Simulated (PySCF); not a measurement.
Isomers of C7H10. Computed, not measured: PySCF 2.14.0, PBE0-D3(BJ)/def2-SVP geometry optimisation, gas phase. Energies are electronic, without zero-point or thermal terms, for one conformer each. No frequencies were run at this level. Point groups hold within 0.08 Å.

**Question.** Rank from lowest to highest electronic energy at this level (kcal/mol).
A. `[CH2:1]=[CH:2][CH:3]([CH:4]=[CH2:5])[CH:6]=[CH2:7]` with C1–C2–C3–C4 116°, C2–C3–C4–C5 132°, C2–C3–C6–C7 122°
B. `[CH2:1]=[CH:2][C:3](=[CH2:4])/[CH:5]=[CH:6]/[CH3:7]` with C1–C2–C3–C4 -156°, C2–C3–C5–C6 24°
C. `[CH:1]#[C:2][C:3]1([CH3:4])[CH2:5][CH2:6][CH2:7]1` with C2–C3–C5–C6 -135°, C3–C5–C6–C7 17°, C5–C6–C7–C3 -17°, C2–C3–C7–C6 135°

**Answer.** B (0.0), A (11.4), C (17.6).

As drawn, the lowest has a C=C bond outside aromatic rings, which the highest lacks; the highest has a four-membered ring, a C≡C bond and a quaternary carbon, which the lowest lacks.

| SMILES | E (Eh) | E rel (kcal/mol) | dipole (D) | point group | A, B, C (MHz) |
| --- | --- | --- | --- | --- | --- |
| C=CC(=C)/C=C/C | -272.18171 | 0.0 | 0.56 | C1 | 3921, 1775, 1254 |
| C=CC(C=C)C=C | -272.16357 | 11.4 | 0.07 | C1 | 3062, 2174, 1389 |
| C#CC1(C)CCC1 | -272.15359 | 17.6 | 0.74 | Cs | 4463, 2086, 1852 |

**Question.** How do the relative energies change in single points at PBE0/pcSseg-1 (no added dispersion term) on the same geometries?

**Answer.** 
```
        SMILES  PBE0-D3(BJ)/def2-SVP (kcal/mol)  PBE0/pcSseg-1 (kcal/mol)  shift
C=CC(=C)/C=C/C                              0.0                       0.0    0.0
  C=CC(C=C)C=C                             11.4                      10.4   -1.0
  C#CC1(C)CCC1                             17.6                      18.0   +0.4
```

Each column counts from its own lowest isomer. The order is unchanged; the largest shift is 1.0 kcal/mol.

**Question.** As an exercise, what shares would exp(−E/RT) give at 2000 K from these electronic energies alone (no entropy, no degeneracies)?

**Answer.** RT = 3.974 kcal/mol: C=CC(=C)/C=C/C 93.6 %, C=CC(C=C)C=C 5.3 %, C#CC1(C)CCC1 1.1 %.

Wall-clock times with 17 atoms in the input: PBE0/pcSseg-1 NMR shielding (3 runs), 18 to 23 s each; PBE0-D3(BJ)/def2-SVP geometry optimisation (3 runs), 40 to 80 s each. They ran on one thread (processor not recorded). This isn't a like-for-like benchmark.
